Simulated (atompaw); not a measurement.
Varying the PAW (atompaw) potential for Au (Z = 79)

Base potential:

```json
{
 "Element": "Au",
 "Generator": "atompaw 4.2.0.5",
 "Type": "PAW",
 "Functional": "LDA (PW92)",
 "Relativity": "scalar-relativistic",
 "Frozen core": "[Kr] 4d10 4f14",
 "Valence charge": "19",
 "Reference configuration": "5s2 5p6 5d10 6s0 6p1",
 "Partial waves": "5s (bound): rc 1.45 bohr; 6s (bound, empty): rc 2.40 bohr; 5p (bound): rc 1.70 bohr; 6p (bound): rc 1.45 bohr; 5d (bound): rc 2.40 bohr; 5d channel at 1 Ry: rc 2.40 bohr",
 "Local potential": "bessel scheme, radius 2.25 bohr",
 "Core correction": "smooth core density matched at 2.00 bohr",
 "Augmentation charge": "besselshape compensation charge, radius 2.05 bohr; PAW radius 2.40 bohr; waves and projectors: custom rrkj vanderbiltortho"
}
```

Cutoffs, loose and tight: the cutoffs (Ry, on a coarse ladder) from which the occupation-weighted sum of valence levels, in a spherical-Bessel basis at the reference potential, stays within 10 and 1 mRy of its value at 400 Ry. They see the waves, projectors and local potential, not the compensation charge or the core. A dash means not determined.

| change | outcome | cutoff, loose | cutoff, tight | bound ghosts |
| --- | --- | --- | --- | --- |
| base | generated | 40 Ry | 60 Ry | none |
| local potential bessel scheme, radius 1.10 bohr | failed: atompaw: The overlap operator has at least one negative eigenvalue! | – | – | – |
| local potential bessel scheme, radius 1.20 bohr | failed: atompaw: The overlap operator has at least one negative eigenvalue! | – | – | – |
| local potential bessel scheme, radius 1.44 bohr | failed: atompaw: The overlap operator has at least one negative eigenvalue! | – | – | – |
| local potential bessel scheme, radius 1.80 bohr | generated | 40 Ry | 55 Ry | none |
| local potential bessel scheme, radius 2.00 bohr | generated | 40 Ry | 55 Ry | none |
| local potential bessel scheme, radius 2.18 bohr | generated | 40 Ry | 60 Ry | none |
| local potential bessel scheme, radius 2.34 bohr | generated | 40 Ry | 60 Ry | none |

Task: What comes out with this change to the base: local potential bessel scheme, radius 1.60 bohr?

Result: outcome: generated; cutoff, loose: 35 Ry; cutoff, tight: 55 Ry; bound ghosts: none.

Reading the sweep of the r_vloc (base included, trends over the rows without a ghost): The loose cutoff stays near 40 Ry. The generation fails at 1.1, 1.2, 1.44 bohr.

Run times: 7 timed runs behind this (3 unconverged or failed) lasted 5.9 to 6.4 s of wall time each (median 6.3 s), on one thread (processor not recorded).
